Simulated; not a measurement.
Program: an electronic-structure code.

Input:

```yaml
crystal:
  periodic: [false, false, false]
  atoms:
    - { symbol: B, position_ang: [-0.404352, 1.222322, -0.804584] }
    - { symbol: C, position_ang: [0.068936, -0.151174, -0.31595] }
    - { symbol: C, position_ang: [0.292467, -0.873109, 0.958022] }
    - { symbol: S, position_ang: [0.29405, -0.677372, -1.863051] }
    - { symbol: H, position_ang: [-1.57155, 1.415484, -0.975972] }
    - { symbol: H, position_ang: [0.388015, 2.109027, -0.927023] }
    - { symbol: H, position_ang: [-0.643716, -0.885672, 1.532901] }
    - { symbol: H, position_ang: [1.013451, -0.310162, 1.566742] }
    - { symbol: H, position_ang: [0.651199, -1.895745, 0.811814] }
basis:
  gaussian: { orbitals: "6-31G*" }
hamiltonian:
  xc: b3lyp
  dispersion: d4
neb:
  order_check: false
  images: 5
  f_tol: 0.03
  max_iterations: 8
  optimiser: lbfgs
  climbing: immediate
  final_atoms:
    - { symbol: B, position_ang: [-0.31108791, 1.27688694, -0.73456058] }
    - { symbol: C, position_ang: [-0.02581185, -0.12759691, -0.15858764] }
    - { symbol: C, position_ang: [0.36942797, -0.25855702, 1.12586925] }
    - { symbol: S, position_ang: [-0.25485194, -1.4999278, -1.27767871] }
    - { symbol: H, position_ang: [-0.67005877, 1.43014452, -1.86342983] }
    - { symbol: H, position_ang: [-0.16662105, 2.22404851, -0.020556] }
    - { symbol: H, position_ang: [0.58448002, -1.21508231, 1.60011023] }
    - { symbol: H, position_ang: [0.48689418, 0.62640955, 1.74419559] }
  initial_path: idpp
```

Run as:

```bash
$ dft run input.yaml --threads 1 --pin off --max-ram 2048MiB --backend cpu --events-out ev --progress --plain --runs-dir out
```

Problem. Does this input run?

Solution. The program refused the input.

```
Error: invalid value for `neb.final_atoms`: lists 8 atoms but crystal.atoms has 9 — the final endpoint must contain the same atoms in the same order
```

Cost: the B3LYP-D4/6-31G* path search behind this (9 atoms in its input) lasted 0.02 s of wall time on one thread of Intel Xeon Platinum 8375C (Ice Lake). The host was shared with other jobs. The program was a development build.
